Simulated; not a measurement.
Results of a calculation; reference values are marked as such.
Species: neutral rutherfordium. Configuration: [Rn] 5f14 6d3 7s1 (not the ground configuration). Level of theory: scalar-relativistic Kohn-Sham, RPBE, spin-polarised, spherical densities, point nucleus; open shells are filled with parallel spins first (spin-orbit coupling, left out, can overturn this in heavy ions) (a radial shooting solver on a logarithmic mesh with Libxc functionals).

Local quantities along the radius. ELF = 1/(1 + alpha^2) is the electron localisation function; alpha = (tau - tau_W)/tau_unif compares the Pauli kinetic energy density with that of the uniform gas (summed over spins). tau is taken from the large components.

| r (bohr) | ELF | alpha |
|---|---|---|
| 0.0005687 | 1.000 | 0.01308 |
| 0.0006673 | 1.000 | 0.01429 |
| 0.0007769 | 1.000 | 0.01564 |
| 0.0009117 | 1.000 | 0.01733 |
| 0.00107 | 1.000 | 0.01939 |
| 0.001256 | 1.000 | 0.02193 |
| 0.001473 | 0.999 | 0.02510 |
| 0.001715 | 0.999 | 0.02893 |
| 0.002013 | 0.999 | 0.03412 |
| 0.002362 | 0.998 | 0.04101 |
| 0.002772 | 0.997 | 0.05037 |
| 0.003253 | 0.996 | 0.06339 |
| 0.003817 | 0.993 | 0.08200 |
| 0.004444 | 0.989 | 0.1077 |
| 0.005215 | 0.978 | 0.1483 |
| 0.00612 | 0.957 | 0.2112 |
| 0.007182 | 0.912 | 0.3104 |
| 0.008428 | 0.821 | 0.4665 |
| 0.009811 | 0.679 | 0.6868 |
| 0.01151 | 0.504 | 0.9912 |
| 0.01351 | 0.376 | 1.290 |
| 0.01586 | 0.333 | 1.414 |
| 0.01861 | 0.381 | 1.273 |
| 0.02166 | 0.497 | 1.006 |
| 0.02542 | 0.637 | 0.7545 |
| 0.02983 | 0.729 | 0.6091 |
| 0.03501 | 0.749 | 0.5783 |
| 0.04108 | 0.687 | 0.6751 |
| 0.04782 | 0.544 | 0.9149 |
| 0.05612 | 0.388 | 1.257 |
| 0.06586 | 0.355 | 1.347 |
| 0.07729 | 0.475 | 1.052 |
| 0.0907 | 0.636 | 0.7559 |
| 0.1064 | 0.699 | 0.6565 |
| 0.1239 | 0.623 | 0.7775 |
| 0.1454 | 0.422 | 1.171 |
| 0.1706 | 0.328 | 1.430 |
| 0.2002 | 0.471 | 1.060 |
| 0.235 | 0.662 | 0.7145 |
| 0.2736 | 0.707 | 0.6430 |
| 0.321 | 0.591 | 0.8312 |
| 0.3767 | 0.355 | 1.349 |
| 0.4421 | 0.308 | 1.498 |
| 0.5188 | 0.515 | 0.9705 |
| 0.604 | 0.639 | 0.7512 |
| 0.7088 | 0.607 | 0.8040 |
| 0.8318 | 0.514 | 0.9723 |
| 0.9761 | 0.461 | 1.081 |
| 1.145 | 0.477 | 1.046 |
| 1.333 | 0.507 | 0.9869 |
| 1.565 | 0.488 | 1.024 |
| 1.836 | 0.408 | 1.204 |
| 2.155 | 0.330 | 1.425 |
| 2.529 | 0.324 | 1.443 |
| 2.968 | 0.378 | 1.284 |
| 3.455 | 0.408 | 1.205 |
| 4.054 | 0.358 | 1.338 |
| 4.758 | 0.237 | 1.796 |
| 5.583 | 0.113 | 2.808 |
| 6.552 | 0.041 | 4.866 |
| 7.628 | 0.013 | 8.745 |
| 8.951 | 0.003 | 17.66 |
| 10.5 | 0.001 | 40.15 |

On this mesh the ELF has minima near r = 0.016, 0.066, 0.17, 0.44, 2.5 bohr, which separate the shells, and maxima near 0.035 (0.75), 0.11 (0.70), 0.27 (0.71), 0.60 (0.64), 1.3 (0.51), 3.5 (0.41).

The calculation behind this needed 0.57 s of wall time on one thread (processor not recorded).
